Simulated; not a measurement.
`C[CH]([AlH2])[GeH3]` + `NBBF` → `N[BH][GeH3]` + `C[CH]([AlH2])BF`  (redistribution)

Isolated molecules relaxed with PBE0-D4/def2-TZVP; ΔE leaves out vibrations. CCSD(T)/CBS adds triple-zeta CCSD(T) − MP2 to the extrapolated MP2 energy (def2 sets, frozen cores). Functionals use def2-TZVPP. B3LYP here is the variant with VWN-RPA as its local correlation; programs differ in this. For Ge outer-core shells are correlated without core-valence functions, which leaves a few kJ/mol of doubt a bond. Scalar relativity is left out up to krypton. Each species was taken in one conformer, which may not be the lowest.

| level | ΔE (kcal/mol) |
| --- | --- |
| B3LYP | -18.2 |
| HF/def2-QZVPP | -16.0 |

What does CCSD(T)/CBS give? (Best estimate.)

Computed: -16.6 kcal/mol. The listed levels differ from it by -1.6, 0.6 kcal/mol.

Largest T1 diagnostic among the species: 0.015.

CCSD(T)/CBS has its own doubt, a few kJ/mol and more with outer-core shells, so smaller differences from it don't rank the levels.

Wall-clock times of runs on species here: PBE0-D4/def2-TZVP vibrational analysis (2 runs), 37 to 87 s each. They ran on 2 threads of AMD EPYC 9R45 or Intel Xeon Platinum 8488C. Shared hosts; development build.
